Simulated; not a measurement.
Reaction (ligand exchange at a B–C bond): `BCB(C)C` + CH₃SH → `CSB(C)C` + `BC`

Computed with an electronic-structure code on PBE0-D4/def2-TZVP structures; ΔE is electronic, products minus reactants. CCSD(T)/CBS adds triple-zeta CCSD(T) − MP2 to the extrapolated MP2 energy (def2 sets, frozen cores). This one scheme is used for every species. DFT in def2-TZVPP. One conformer a species, not always the lowest.

`BCB(C)C`:

Z-matrix (Å, degrees):
```
C
B 1 1.585
B 1 1.542 2 105.8
H 1 1.092 2 110.9 3 123.3
H 1 1.097 2 105.2 3 -115.4
C 2 1.565 1 120.5 3 71.9
C 2 1.566 1 119.2 3 -107.7
H 3 1.199 1 120.5 2 -77.9
H 3 1.199 1 121.2 2 98.8
H 6 1.092 2 115.4 1 14.1
H 6 1.094 2 112.1 1 140.2
H 6 1.100 2 107.1 1 -105.0
H 7 1.100 2 106.7 1 -81.0
H 7 1.094 2 113.3 1 34.8
H 7 1.093 2 114.5 1 161.4
```

CH₃SH:

Cartesian coordinates in Å:
```
C -0.330 0.307 0.195
S 1.332 -0.319 -0.134
H -0.833 0.609 -0.724
H -0.204 1.187 0.826
H -0.934 -0.423 0.733
H 0.968 -1.361 -0.897
```

`CSB(C)C`:

Z-matrix (Å, degrees):
```
C
S 1 1.807
H 1 1.089 2 111.0
H 1 1.090 2 110.9 3 -122.2
H 1 1.089 2 107.4 3 119.0
B 2 1.786 1 105.9 3 57.3
C 6 1.569 2 115.8 1 -179.9
C 6 1.570 2 122.3 1 -1.1
H 7 1.096 6 109.9 2 125.3
H 7 1.097 6 109.3 2 -119.2
H 7 1.091 6 115.2 2 2.7
H 8 1.098 6 109.2 2 -74.8
H 8 1.093 6 113.5 2 43.2
H 8 1.092 6 112.4 2 166.7
```

`BC`:

```xyz
7

B    -0.209    0.375    0.767
C     0.184   -0.214   -0.610
H     0.569    0.381    1.679
H    -1.320    0.776    0.971
H     1.251   -0.190   -0.839
H    -0.077   -1.284   -0.513
H    -0.397    0.156   -1.456
```

(1) Is it downhill or uphill in electronic energy at CCSD(T)/CBS, and by how much? (Estimate.)

(2) What do these levels give: r2SCAN-D4, PBE0-D4, ωB97M-V, HF/def2-TZVPP, CCSD(T)/def2-TZVPP, SCS-MP2/def2-QZVPP? (Best estimate.)

Largest T1 diagnostic among the species: 0.012.

## Answers

(1) Computed: Downhill: ΔE = -76.8 kJ/mol.

(2) The program gave: r2SCAN-D4 -79.6, PBE0-D4 -78.3, ωB97M-V -74.5, HF/def2-TZVPP -72.7, CCSD(T)/def2-TZVPP -76.5, SCS-MP2/def2-QZVPP -77.7 kJ/mol.

In def2-TZVPP, CCSD(T) changes the Hartree–Fock value by −3.7 kJ/mol (the triples alone add −2.3 kJ/mol) and MP2 changes it by −7.7 kJ/mol.

Wall times of runs on species here (6 to 15 atoms): PBE0-D4/def2-TZVPP single point (4 runs), 0.35 to 3.4 s each on 2 to 4 threads; B97M-V/def2-TZVPP single point (3 runs), 0.9 to 6.5 s each on 2 to 4 threads; wB97M-V/def2-TZVPP single point (4 runs), 1.1 to 14 s each on 2 to 4 threads; PBE0-D4/def2-TZVP vibrational analysis (3 runs), 7.5 s to 5.2 min each on 2 to 4 threads; MP2/def2-QZVPP single point (2 runs), 35 to 43 s each on 4 threads; CCSD(T)/def2-TZVPP single point (4 runs), 1.4 s to 15 min each on 2 to 4 threads. They ran on Arm Neoverse V1 or Intel Xeon 6975P-C (where recorded). Some hosts were shared with other jobs. The program was a development build.
